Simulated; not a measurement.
Values are calculated unless marked as measured or tabulated.
All-electron atom: Bh+ in [Rn] 5f14 6d4 7s2 (the NIST ground configuration).

Level of theory: scalar-relativistic Kohn-Sham, PBEsol, spin-polarised, spherical densities, finite nucleus; open shells are filled with parallel spins first (spin-orbit coupling, left out, can overturn this in heavy ions); Fermi nuclear charge, rms radius 5.97 fm (estimated from 0.836 A^(1/3) + 0.57 fm) (a radial shooting solver on a logarithmic mesh with Libxc functionals).

Energy parts (eV):
| part | energy |
|---|---|
| total | -1128463.74 |
| kinetic | 1439009.14 |
| electron-nucleus | -2957952.46 |
| Hartree | 407236.19 |
| exchange-correlation | -16756.62 |

Orbitals (lengths in bohr, moments of r in powers of bohr; <r^-3> diverges for s and p1/2):
orbital,occ.,eigenvalue (eV),<r^4>,<r^-3>,<1/r>
1s up,1,-169820.9,8.315e-08,-,166.8
1s down,1,-169820.9,8.315e-08,-,166.8
2s up,1,-33815.95,0.00001045,-,39.40
2s down,1,-33815.86,0.00001045,-,39.40
2p up,3,-26216.95,0.00001161,93200,29.46
2p down,3,-26216.86,0.00001161,93200,29.46
3s up,1,-8946.427,0.0003693,-,14.21
3s down,1,-8946.393,0.0003693,-,14.21
3p up,3,-6903.684,0.0005121,24040,11.50
3p down,3,-6903.649,0.0005121,24040,11.50
3d up,5,-5537.547,0.0004076,2257,10.43
3d down,5,-5537.482,0.0004076,2257,10.43
4s up,1,-2488.654,0.006977,-,6.228
4s down,1,-2488.577,0.006977,-,6.228
4p up,3,-1826.125,0.01078,6829,5.190
4p down,3,-1826.054,0.01077,6829,5.190
4d up,5,-1305.734,0.01313,600.4,4.661
4d down,5,-1305.649,0.01312,600.4,4.661
4f up,7,-803.9332,0.01240,140.4,4.313
4f down,7,-803.8535,0.01240,140.4,4.313
5s up,1,-617.3009,0.1055,-,2.928
5s down,1,-617.1183,0.1055,-,2.928
5p up,3,-399.8328,0.1872,1876,2.434
5p down,3,-399.6738,0.1872,1875,2.434
5d up,5,-214.9851,0.3384,142.3,2.064
5d down,5,-214.8233,0.3371,142.3,2.064
5f up,7,-45.8195,1.221,21.46,1.572
5f down,7,-45.3746,1.167,21.67,1.580
6s up,1,-107.4202,2.181,-,1.279
6s down,1,-106.5175,2.129,-,1.287
6p up,3,-53.9008,5.848,320.7,0.9782
6p down,3,-52.1443,5.663,330.2,0.9890
6d up,4,-13.9645,39.04,11.94,0.6291
6d down,0,-11.6069,46.42,11.82,0.6215
7s up,1,-15.7584,91.37,-,0.4765
7s down,1,-13.7793,108.8,-,0.4582

The highest occupied level is 7s down at -13.779 eV. The density falls to 0.001 e/bohr^3 at r = 4.36 bohr. Summed over all electrons, <r^2> = 71.68 bohr^2, which gives a Langevin (diamagnetic) susceptibility term of -56.8 x 10^-6 cm^3/mol. For comparison, the ionisation energy in NIST's Atomic Spectra Database is 17.5 eV (semi-empirical). In exact Kohn-Sham theory the highest level is minus the ionisation energy, but local and semilocal functionals leave it too shallow, through self-interaction and a potential that decays too fast; potentials with the right tail come closer. The electron density at the nucleus is 2.563e+07 e/bohr^3 (large components only). The spin density at the nucleus is -4.6 e/bohr^3 (1s -0.3, 2s -5.9, 3s 2.0, 4s 3.1, 5s 1.0, 6s -112.3, 7s 107.8). Spin moment in Bohr magnetons: 4.

The calculation behind this took 0.37 s of wall time on one thread (processor not recorded).
